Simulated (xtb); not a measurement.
Cl3Pb (SMILES [Cl][Pb-]([Cl])[Cl]), charge -1, singlet, from a rough starting geometry (GFN-xTB shapes and energies of metal compounds can be far from the true ones).

Input for xtb:
```
$ xtb mol.xyz --gfn 2 --chrg -1 --opt vtight --json

# file mol.xyz
4

Pb     0.03363569     0.01735050     0.81949089
Cl     2.25123515    -0.56235816    -0.24500158
Cl    -0.64375967     2.19216615    -0.32122206
Cl    -1.64627476    -1.73769731    -0.28434292
```

**Question.** What does this run give for the HOMO-LUMO gap, total energy at the end of the optimisation?

**Answer.** 
The HOMO-LUMO gap is 5.06 eV. The total energy at the end of the optimisation is -16.3676 Eh.
